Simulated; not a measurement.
Values are calculated unless marked as measured or tabulated.
Species: Pm I. Configuration: [Xe] 4f5 6s1.75 6p0.25 (fractional occupations, a model configuration).

Level of theory: Dirac Kohn-Sham, BLYP, spin-unpolarised, spherical densities, finite nucleus; open shells are shared between the two j in proportion to 2j + 1; Fermi nuclear charge, rms radius 4.962 fm (a radial shooting solver on a logarithmic mesh with Libxc functionals).

Energy parts (eV):
| part | energy |
|---|---|
| total | -272856.63 |
| kinetic | 295025.68 |
| electron-nucleus | -667542.50 |
| Hartree | 105930.75 |
| exchange-correlation | -6270.57 |

Orbitals (lengths in bohr, moments of r in powers of bohr; r(max) is where P^2 peaks):
orbital       occ.  eigenvalue (eV)   <1/r>   r(max)      <r>  small-component weight
1s1/2            2        -44980.28   67.42  0.01479  0.02318                5.13e-02
2s1/2            2        -7310.192   15.99  0.08396  0.09845                1.12e-02
2p1/2            2        -6923.459   15.97  0.06369  0.08244                1.13e-02
2p3/2            4        -6363.014   14.30  0.06923  0.08896                1.05e-02
3s1/2            2        -1593.946   5.803   0.2388   0.2602                3.50e-03
3p1/2            2        -1428.009   5.718   0.2258   0.2498                3.45e-03
3p3/2            4        -1315.337   5.296   0.2376   0.2624                3.24e-03
3d3/2            4        -1026.651   5.169   0.1898   0.2339                3.12e-03
3d5/2            6        -1002.229   5.063   0.1931   0.2378                3.06e-03
4s1/2            2        -316.8323   2.415   0.5522   0.5928                1.10e-03
4p1/2            2        -253.7027   2.310   0.5588   0.6080                1.03e-03
4p3/2            4        -229.0751   2.168   0.5841   0.6367                9.54e-04
4d3/2            4        -125.2159   1.948   0.5978   0.6825                7.97e-04
4d5/2            6        -120.8399   1.912   0.6061   0.6927                7.78e-04
5s1/2            2         -41.8994  0.9236    1.289    1.441                2.31e-04
5p1/2            2         -25.0426  0.8079    1.412    1.631                1.80e-04
5p3/2            4         -21.7638  0.7565    1.488    1.727                1.61e-04
6s1/2         1.75          -3.6034  0.2914    3.649    4.324                2.52e-05
4f5/2      2.14286          -2.5138   1.309   0.6336    1.057                4.04e-04
4f7/2      2.85714          -2.0446   1.290   0.6389    1.081                3.94e-04
5d3/2            0          -2.0209  0.4203    2.187    3.207                5.05e-05
5d5/2            0          -1.8441  0.4062    2.248    3.322                4.72e-05
6p1/2    0.0833333          -1.3472  0.2114    4.817    5.941                1.28e-05
6p3/2     0.166667          -1.1672  0.1980    5.129    6.332                1.13e-05

The highest occupied level is 6p3/2 at -1.167 eV. The configuration is held as typed, so some empty levels lie below it. The electron density at the nucleus is 4.929e+05 e/bohr^3. Summed over all electrons, <r^2> = 91.28 bohr^2, which gives a Langevin (diamagnetic) susceptibility term of -72.3 x 10^-6 cm^3/mol.

The run behind this took 0.24 s of wall time on one thread (processor not recorded).
